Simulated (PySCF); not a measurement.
**The 2-electron isoelectronic series, non-relativistic**

All values are computed (PySCF 2.14, energy differences of UHF-based or UKS calculations, no spin-orbit coupling). Each ion has its own even-tempered basis scaled to its charge (15s7p4d3f3g for the first); frozen: nothing. Ionisation energies in eV, correlation energies of the ion in mhartree.

```json
{"ion": "Pu(92+)", "configuration": "1s2 (1S)", "UHF": "118624.2", "MP2 (all electrons)": "118625.4", "CCSD (all electrons)": "118625.5", "CCSD(T) (all electrons)": "118625.5", "CCSDT (all electrons)": "118625.5", "FCI (all electrons)": "118625.5", "LDA": "118518.4", "E_corr MP2": "-45.7", "E_corr CCSD(T)": "-45.9", "NIST (with spin-orbit, Breit and QED)": "136305.1 ± 2.4 (t)"}
{"ion": "Cm(94+)", "configuration": "1s2 (1S)", "UHF": "123760.4", "MP2 (all electrons)": "123761.6", "CCSD (all electrons)": "123761.6", "CCSD(T) (all electrons)": "123761.6", "CCSDT (all electrons)": "123761.6", "FCI (all electrons)": "123761.6", "LDA": "123652.1", "E_corr MP2": "-45.7", "E_corr CCSD(T)": "-45.9", "NIST (with spin-orbit, Breit and QED)": "143311 ± 4 (t)"}
{"ion": "Cf(96+)", "configuration": "1s2 (1S)", "UHF": "129005.3", "MP2 (all electrons)": "129006.6", "CCSD (all electrons)": "129006.6", "CCSD(T) (all electrons)": "129006.6", "CCSDT (all electrons)": "129006.6", "FCI (all electrons)": "129006.6", "LDA": "128894.7", "E_corr MP2": "-45.7", "E_corr CCSD(T)": "-45.9", "NIST (with spin-orbit, Breit and QED)": "150593 ± 5 (t)"}
{"ion": "Fm(98+)", "configuration": "1s2 (1S)", "UHF": "134359.2", "MP2 (all electrons)": "134360.4", "CCSD (all electrons)": "134360.4", "CCSD(T) (all electrons)": "134360.4", "CCSDT (all electrons)": "134360.4", "FCI (all electrons)": "134360.4", "LDA": "134246.2", "E_corr MP2": "-45.7", "E_corr CCSD(T)": "-45.9", "NIST (with spin-orbit, Breit and QED)": "158171 ± 6 (t)"}
{"ion": "No(100+)", "configuration": "1s2 (1S)", "UHF": "139821.9", "MP2 (all electrons)": "139823.1", "CCSD (all electrons)": "139823.1", "CCSD(T) (all electrons)": "139823.1", "CCSDT (all electrons)": "139823.1", "FCI (all electrons)": "139823.1", "LDA": "139706.4", "E_corr MP2": "-45.8", "E_corr CCSD(T)": "-45.9", "NIST (with spin-orbit, Breit and QED)": "166050 ± 7 (t)"}
{"ion": "Rf(102+)", "configuration": "1s2 (1S)", "UHF": "145393.4", "MP2 (all electrons)": "145394.6", "CCSD (all electrons)": "145394.6", "CCSD(T) (all electrons)": "145394.6", "CCSDT (all electrons)": "145394.6", "FCI (all electrons)": "145394.6", "LDA": "145275.6", "E_corr MP2": "-45.8", "E_corr CCSD(T)": "-45.9", "NIST (with spin-orbit, Breit and QED)": "174265 ± 9 (t)"}
{"ion": "Sg(104+)", "configuration": "1s2 (1S)", "UHF": "151073.8", "MP2 (all electrons)": "151075.0", "CCSD (all electrons)": "151075.0", "CCSD(T) (all electrons)": "151075.0", "CCSDT (all electrons)": "151075.0", "FCI (all electrons)": "151075.0", "LDA": "150953.6", "E_corr MP2": "-45.8", "E_corr CCSD(T)": "-45.9", "NIST (with spin-orbit, Breit and QED)": "182833 ± 11 (t)"}
{"ion": "Hs(106+)", "configuration": "1s2 (1S)", "UHF": "156863.0", "MP2 (all electrons)": "156864.2", "CCSD (all electrons)": "156864.2", "CCSD(T) (all electrons)": "156864.2", "CCSDT (all electrons)": "156864.2", "FCI (all electrons)": "156864.2", "LDA": "156740.4", "E_corr MP2": "-45.8", "E_corr CCSD(T)": "-45.9", "NIST (with spin-orbit, Breit and QED)": "191784 ± 12 (t)"}
{"ion": "Ds(108+)", "configuration": "1s2 (1S)", "UHF": "162761.1", "MP2 (all electrons)": "162762.3", "CCSD (all electrons)": "162762.3", "CCSD(T) (all electrons)": "162762.3", "CCSDT (all electrons)": "162762.3", "FCI (all electrons)": "162762.3", "LDA": "162636.0", "E_corr MP2": "-45.8", "E_corr CCSD(T)": "-45.9", "NIST (with spin-orbit, Breit and QED)": "201112 ± 15 (t)"}
```

Each ion has its own basis, so a series isn't perfectly smooth.

NIST values marked (s) are semi-empirical, (t) theoretical. Open shells are high-spin determinants of the terms that Hund's rules give.

All relativistic terms are absent from the calculated values; where these lie close to NIST, scalar and spin-orbit shifts of opposite sign can cancel.
